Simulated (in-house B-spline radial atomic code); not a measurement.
## BSE on G0W0@HF excitations of Ac3+

Method: BSE on G0W0@HF. Computed with a B-spline radial code for spherical atoms: linear response of the closed shell [Xe] 4f14 5d10 6s2 6p6 with a statically screened interaction on G0W0 levels; scalar-relativistic (spin-free one-electron X2C), finite nucleus, no spin-orbit coupling, no double excitations, S, P, D and F terms only; shells from n = 4 respond. Only terms of natural parity with L up to 3 were computed.

Spin-orbit coupling is strong here, so these LS terms don't match observed levels.

Command:
```bash
python run_td.py task.json out
```
Settings (radii: box in bohr, nucleus in fm):
```
Z                        89
electrons                86
configuration            [Xe] 4f14 5d10 6s2 6p6
hamiltonian              x2c
method                   bse
box_radius               23.08
rms_radius               5.66974
intervals                71
```

Time taken, with all properties: 12 s on 1 thread of Intel(R) Xeon(R) Platinum 8488C (Sapphire Rapids), on a shared host.

The lowest states, in the order of their Tamm-Dancoff energies; the method's threshold (minus the highest G0W0 level) is 47.49 eV. Labels give the largest channel, * marks a mixed state, and oscillator strengths are full-response dipole values. Energies in eV:

```tsv
state	full response	Tamm-Dancoff	oscillator strength
6p → 6d 3P	19.888	19.933	-
6p → 6d 3F	20.422	20.495	-
6p → 5f 3D	?	?	-
6p → 6d 1F	21.762	21.786	-
6p → 7s 3P	?	?	-
6p → 7s 1P	22.738	22.765	0.284
6p → 5f 1D	24.136	24.401	-
6p → 6d 1P	24.906	25.545	5.93
6p → 7p 3S	27.191	27.205	-
6p → 7p 3D	27.810	27.819	-
```

(1) Where does 6p → 5f 3D lie?

(2) Where does 6p → 7s 3P lie?

(3) How large is the singlet-triplet splitting of 6p → 6d (F terms) in Tamm-Dancoff?

(4) What polarisabilities and dispersion coefficient does the method give?

Answers

(1) At 20.832 eV in full response, 20.866 eV in Tamm-Dancoff.

(2) At 22.354 eV in full response, 22.362 eV in Tamm-Dancoff.

(3) 1.29 eV, from the unrounded values.

(4) Dipole 9.473 bohr³, quadrupole 40.14 bohr⁵, C6 74.44 hartree·bohr⁶ for two such species.
